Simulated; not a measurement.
Exchange energies: the exact (Fock) value of the Kohn-Sham orbitals and density-functional approximations, in hartree. Species: Lr3+ [Rn] 5f14; Fr [Rn] 7s1; Ag+ [Kr] 4d10; Yb+ [Xe] 4f14 6s1; Tc+ [Kr] 4d5 5s1. All-electron calculation, non-relativistic Kohn-Sham, PBE, spin-polarised, spherical densities, point nucleus. Program: a radial shooting solver on a logarithmic mesh with Libxc functionals. Every spin shell is full or empty, so the densities are truly spherical. Functionals are evaluated on that one density, not self-consistently.

| functional | Lr3+ | Fr | Ag+ | Yb+ | Tc+ |
|---|---|---|---|---|---|
| exact | -519.344 | -394.333 | -143.764 | -275.707 | -124.213 |
| LDA | -501.89 | -379.72 | -136.63 | -265.24 | -117.81 |
| revPBE | -518.11 | -393.14 | -143.38 | -275.75 | -123.89 |
| PW91 | -519.65 | -394.34 | -143.78 | -276.59 | -124.22 |
| OPTX | -530.87 | -401.98 | -145.48 | -281.21 | -125.55 |
| B86b | -519.35 | -394.15 | -143.79 | -276.50 | -124.25 |
| G96 | -521.95 | -396.01 | -144.28 | -277.70 | -124.64 |
| EV93 | -516.51 | -392.04 | -143.43 | -275.17 | -123.99 |
| APBE | -520.47 | -395.07 | -144.25 | -277.22 | -124.66 |
| revTPSS | -514.88 | -390.64 | -142.49 | -273.90 | -123.13 |
| SCAN | -519.38 | -394.37 | -144.04 | -276.51 | -124.49 |
| r2SCAN | -518.21 | -393.43 | -143.66 | -275.84 | -124.14 |
| Tao-Mo | -515.17 | -390.90 | -142.65 | -274.12 | -123.28 |
| MVS | -519.59 | -394.46 | -143.89 | -276.40 | -124.29 |

Cost: 5 timed runs behind this took 0.22 to 0.37 s of wall time each (median 0.32 s), on one thread (processor not recorded).
